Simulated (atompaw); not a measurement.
## Logarithmic derivatives: molybdenum (Mo), PAW (atompaw)

| Quantity | Value |
| --- | --- |
| Element | molybdenum |
| Generator | atompaw 4.2.0.5 |
| Type | PAW |
| Functional | PBE |
| Relativity | scalar-relativistic |
| Frozen core | [Kr] |
| Valence charge | 6 |
| Reference configuration | 4d5 5s1 5p0 |
| Partial waves | 5s (bound): rc 3.00 bohr; 5s channel at 5.05 Ry: rc 3.00 bohr; 5p (bound, empty): rc 3.00 bohr; 5p channel at 0.25 Ry: rc 3.00 bohr; 4d (bound): rc 3.00 bohr; 4d channel at 0.3 Ry: rc 2.25 bohr |
| Local potential | bessel scheme, radius 2.10 bohr |
| Core correction | smooth core density matched at 2.35 bohr |
| Augmentation charge | besselshape compensation charge, radius 2.70 bohr; PAW radius 3.00 bohr; waves and projectors: custom rrkj vanderbiltortho |

The phase is arctan(r·u′/u) with u = r·R(r), unwrapped; energies in Ry, scanned from -2 to 5 Ry. A pole is an energy at which the radial function vanishes at the test radius. The pseudo phase is shifted by a multiple of π to meet the all-electron one at the reference energy, and phase errors are pseudo minus all-electron; the curves can meet again beyond the range given. Levels narrower than the energy grid can be missing from the lists of poles.

```csv
channel,radius (bohr),reference energy (Ry),"poles, all-electron","poles, pseudo",unbroken range about the reference energy with phases within 0.05 rad,phase error 1 Ry above the reference energy (rad)
s,3.01,-0.30,1.41,"1.36, 4.37",below 3.6,-0.006
p,3.01,-0.08,2.40,"1.15, 2.81",below 1.0,-0.020
d,3.01,-0.28,"0.01, 4.29","0.01, 4.78",below 1.7,+0.000
```

Phases in the d channel:

| E (Ry) | all-electron | pseudo |
| --- | --- | --- |
| -2.00 | 1.330 | 1.331 |
| -1.52 | 1.288 | 1.288 |
| -1.04 | 1.201 | 1.202 |
| -0.56 | 0.804 | 0.804 |
| -0.08 | -1.487 | -1.487 |
| 0.40 | -1.759 | -1.759 |
| 0.88 | -1.922 | -1.921 |
| 1.36 | -2.223 | -2.214 |
| 1.84 | -3.217 | -3.139 |
| 2.32 | -4.193 | -4.137 |
| 2.80 | -4.474 | -4.439 |
| 3.28 | -4.592 | -4.562 |
| 3.76 | -4.660 | -4.630 |
| 4.24 | -4.708 | -4.675 |
| 4.72 | -4.749 | -4.708 |

Time and hardware: the atompaw run behind this needed 3.9 s of wall time on one thread (processor not recorded).
